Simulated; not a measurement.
Coulomb parameter of the 6d shell of neutral roentgenium in the model configuration [Rn] 5f14 6d9.5 7s1.5, as a second difference U = [E(n + 0.5) + E(n - 0.5) - 2 E(n)] / (0.5)^2 with all orbitals relaxed. "Bare": the charge of the atom changes with n. "Screened": the 7s shell takes up the change at fixed total charge, which measures U(6d,6d) + U(7s,7s) - 2 U(6d,7s). Calculated with a radial shooting solver on a logarithmic mesh with Libxc functionals: scalar-relativistic Kohn-Sham, PBEsol, spin-unpolarised, spherical densities, point nucleus.

| case | configuration | E - E(n) (eV) |
|---|---|---|
| start | [Rn] 5f14 6d9.5 7s1.5 | 0.000 |
| bare +0.5 | [Rn] 5f14 6d10 7s1.5 | -2.303 |
| bare -0.5 | [Rn] 5f14 6d9 7s1.5 | 4.606 |
| screened +0.5 | [Rn] 5f14 6d10 7s1 | 1.027 |
| screened -0.5 | [Rn] 5f14 6d9 7s2 | -0.920 |

U(bare) = 9.210 eV, U(screened by 7s) = 0.425 eV, against the Slater integral F0(6d,6d) = 13.445 eV with frozen orbitals. The step up makes a negative ion, whose loosely bound charge lowers the bare value.

Cost: 5 timed runs behind this took 0.23 to 0.27 s of wall time each (median 0.25 s), on one thread (processor not recorded).
